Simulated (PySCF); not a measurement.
Predicted microwave data (PBE0/pcSseg-1 in PySCF (dipole) on a GFN2-xTB geometry, gas phase) for one isomer of C8H12F2:

- Rotational constants: A = 1845, B = 1023, C = 848.5 MHz
- Dipole components: |μa| = 1.05 D, |μb| = 2.23 D, |μc| = 1.31 D
- Inertial defect: -172.16 u·Å²
- κ: -0.65

Question: Which candidate fits, each taken in the one conformer that was computed?
A. `[F:1][CH2:2][C@@:3]12[CH2:4][C@@H:5]([F:6])[CH2:7][CH2:8][C@@H:9]1[CH2:10]2` with F1–C2–C3–C4 -67°, C2–C3–C4–C5 161°, C3–C4–C5–F6 -170°, C4–C5–C7–C8 69°, C5–C7–C8–C9 -51°
B. `[F:1][C@@H:2]1[CH2:3][C@@H:4]2[CH2:5][CH2:6][CH2:7][CH2:8][C@:9]12[F:10]` with F1–C2–C3–C4 -138°, C2–C3–C4–C5 141°, C3–C4–C5–C6 -74°, C4–C5–C6–C7 -53°
C. `[CH2:1]=[C:2]([CH3:3])[C@@H:4]([CH3:5])[C@H:6]1[C@H:7]([F:8])[C@@H:9]1[F:10]` with C1–C2–C4–C5 105°, C2–C4–C6–C7 68°
D. `[CH2:1]=[C:2]1[CH2:3][CH2:4][CH2:5][CH2:6][C@@H:7]1[CH:8]([F:9])[F:10]` with C6–C7–C8–F9 58°, C1–C2–C3–C4 -119°, C2–C3–C4–C5 -57°, C3–C4–C5–C6 57°, C4–C5–C6–C7 -58°
E. `[CH2:1]=[C:2]([CH2:3][CH3:4])/[C:5]([CH3:6])=[CH:7]\[CH:8]([F:9])[F:10]` with C1–C2–C3–C4 77°, C1–C2–C5–C6 -125°, C5–C7–C8–F9 142°

Answer: A. It is FC[C@@]12C[C@@H](F)CC[C@@H]1C2, an asymmetric top, point group C1. The candidates at the same level (rigid rotor, commonest isotopes):

```json
{"SMILES": "FC[C@@]12C[C@@H](F)CC[C@@H]1C2", "A (MHz)": "1845", "B (MHz)": "1023", "C (MHz)": "848.5", "μa (D)": "1.05", "μb (D)": "2.23", "μc (D)": "1.31", "Δ (u·Å²)": "-172.16", "point group": "C1", "rotor": "asymmetric top"}
{"SMILES": "F[C@@H]1C[C@@H]2CCCC[C@@]21F", "A (MHz)": "1876", "B (MHz)": "1158", "C (MHz)": "1067", "μa (D)": "1.51", "μb (D)": "1.48", "μc (D)": "0.01", "Δ (u·Å²)": "-232.35", "point group": "C1", "rotor": "asymmetric top"}
{"SMILES": "C=C1CCCC[C@@H]1C(F)F", "A (MHz)": "2124", "B (MHz)": "1008", "C (MHz)": "740.5", "μa (D)": "2.41", "μb (D)": "0.22", "μc (D)": "0.76", "Δ (u·Å²)": "-56.76", "point group": "C1", "rotor": "asymmetric top"}
{"SMILES": "C=C(C)[C@@H](C)[C@H]1[C@H](F)[C@@H]1F", "A (MHz)": "1957", "B (MHz)": "840.3", "C (MHz)": "697.6", "μa (D)": "2.20", "μb (D)": "0.94", "μc (D)": "1.01", "Δ (u·Å²)": "-135.21", "point group": "C1", "rotor": "asymmetric top"}
{"SMILES": "C=C(CC)/C(C)=C\\C(F)F", "A (MHz)": "2306", "B (MHz)": "700.3", "C (MHz)": "633.1", "μa (D)": "3.40", "μb (D)": "0.49", "μc (D)": "0.24", "Δ (u·Å²)": "-142.58", "point group": "C1", "rotor": "near-prolate asymmetric top"}
```

`C=C(C)[C@@H](C)[C@H]1[C@H](F)[C@@H]1F` has B 18 % too low; `F[C@@H]1C[C@@H]2CCCC[C@@]21F` has C 26 % too high; `C=C(CC)/C(C)=C\C(F)F` has B 32 % too low; `C=C1CCCC[C@@H]1C(F)F` has A 15 % too high. No structure here is proved a minimum.

Run times: 5 timed runs behind this (PBE0/pcSseg-1 NMR shielding; inputs of 22 atoms) took 46 s to 1.7 min of wall time each (median 55 s), on one thread of Arm Neoverse N1 or Arm Neoverse V1 (where recorded). Some hosts were shared with other jobs.
